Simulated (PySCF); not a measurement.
**Finite-field polarisability of Si (silicon, neutral)**

[Ne] 3s2 3p2, high-spin 3P determinant. Calculation: PySCF 2.14, in ANO-RCC-VTZP (5s4p2d1f, 34 functions); scalar relativity by spin-free X2C-1e. Frozen: [Ne]. Energy changes in a uniform field (μhartree):

```json
{"axis": "x", "F (au)": "0.0026", "HF": "-100.841", "MP2": "-98.446", "CCSD": "-97.440", "CCSD(T)": "-97.342"}
{"axis": "x", "F (au)": "0.0052", "HF": "-403.382", "MP2": "-393.802", "CCSD": "-389.781", "CCSD(T)": "-389.387"}
{"axis": "y", "F (au)": "0.0023", "HF": "-96.588", "MP2": "-93.817", "CCSD": "-92.908", "CCSD(T)": "-92.787"}
{"axis": "y", "F (au)": "0.0046", "HF": "-386.444", "MP2": "-375.350", "CCSD": "-371.724", "CCSD(T)": "-371.241"}
```

By symmetry the remaining axis equals y.

**Question.** Derive α along x at CCSD(T) from the two fields.

**Answer.** With ΔE = −αF²/2 − γF⁴/24, α = −(16 ΔE(F) − ΔE(2F))/(6F²) = 28.80 bohr³.

**Question.** And the mean polarisability at each level?

**Answer.** The components xx, yy, zz at CCSD(T) are 28.80, 35.08, 35.08, the third axis being equal by symmetry to one of the two computed. Means: HF 34.29, MP2 33.35, CCSD 33.02, CCSD(T) 32.98 bohr³. Reference: 37.3 ± 0.7 bohr³ (recommended; Schwerdtfeger and Nagle, table of static dipole polarizabilities (2023 update)).

CCSD(T) lies more than 5 % below the reference, which points to too few diffuse and polarisation functions.

The basis has no added diffuse functions, which lowers α.

Cost: the PySCF run behind this took 2.4 s on one thread of Arm Neoverse V1. The host was shared, so the time is rough. Work shared with other runs, such as the integrals, isn't counted.
